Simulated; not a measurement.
gold atom (Au), doublet (core potentials on Au).

Input for the program:
Input:
```yaml
crystal:
  periodic: [false, false, false]
  atoms:
    - {symbol: Au, position_ang: [0.00000000, 0.00000000, 0.00000000]}
basis:
  gaussian:
    orbitals: def2-SV_P_.json
hamiltonian:
  xc: pbe0
  dispersion: d4
magnetization: {spin_polarized: true, initial_magnetization: 1}
```
The basis file holds def2-SV(P) in the JSON format of the Basis Set Exchange.

Problem. Give the total energy at the level PBE0-D4/def2-SV(P).

Solution. -135.6968 Eh

Problem. Predict the <S^2> from PBE0-D4/def2-SV(P).

Solution. 0.751

Problem. What is the computed number of basis functions (PBE0-D4/def2-SV(P))?

Solution. 25
